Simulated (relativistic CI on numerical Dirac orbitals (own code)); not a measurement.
Sg II: q coefficients and field-shift factors

Calculated at this level of theory: Dirac-Coulomb-Breit CI, separate exchange-only KLI orbitals for each configuration, valence Slater integrals scaled by 0.85, P86 correlation energy added to each configuration, derivatives by finite differences, QED left out (own radial code, finite nucleus).

Configurations in the expansion (outside the closed core [Rn] 5f14): 6d3.7s2, 6d4.7s, 6d5, 6d3.7s.7p, 6d2.7s2.7p, 6d.7s2.7p2, 6d3.7p2, 6d4.7p. Levels of other configurations are missing.

With x = (α/α₀)² − 1 an excitation energy changes as ω = ω₀ + qx; K = 2q/ω₀ is the relative enhancement. Terms are leading LS components, so labels can repeat. The field-shift factor is F = δν/δ⟨r²⟩ for the transition from the lowest level.

Lowest level 6d3.7s2 4F_3/2.

```
         Level  ω₀ (cm⁻¹)  q (cm⁻¹)     K  F (GHz/fm²)
 6d4.7s 6D_1/2     4176.1     47140  22.6         -245
6d3.7s2 4F_5/2     5476.3      5095  1.86         9.73
6d3.7s2 4P_3/2     6541.1     31120  9.51         -139
6d3.7s2 4F_7/2     9179.5      8935  1.95        0.229
 6d4.7s 6D_3/2    10425.3     48420  9.29         -227
 6d4.7s 6D_1/2    10519.1     40300  7.66         -177
6d3.7s2 4F_9/2    11262.9     11270     2        -11.5
 6d4.7s 6D_5/2    11357.2     62220    11         -293
6d3.7s2 4P_5/2    13777.2     29190  4.24        -91.6
 6d4.7s 6D_7/2    14088.1     65840  9.35         -307
 6d4.7s 6D_9/2    15686.9     54410  6.94         -248
6d3.7s2 2G_7/2    16448.4     15980  1.94        -19.4
6d3.7s2 2D_3/2    16954.1     18660   2.2        -25.8
```

For a near-neutral ion this model can misplace configurations by up to about 10,000 cm⁻¹ (more where the count of f electrons changes) and terms by 10 to 25 % of their spread. Rates follow the energies as ν³ (E1, M1) or ν⁵ (E2), so they and the lifetimes can be off by large factors. The fine structure of a lone outer electron comes out too small, for d and f at times inverted, and misplaced configurations move strength between like terms.
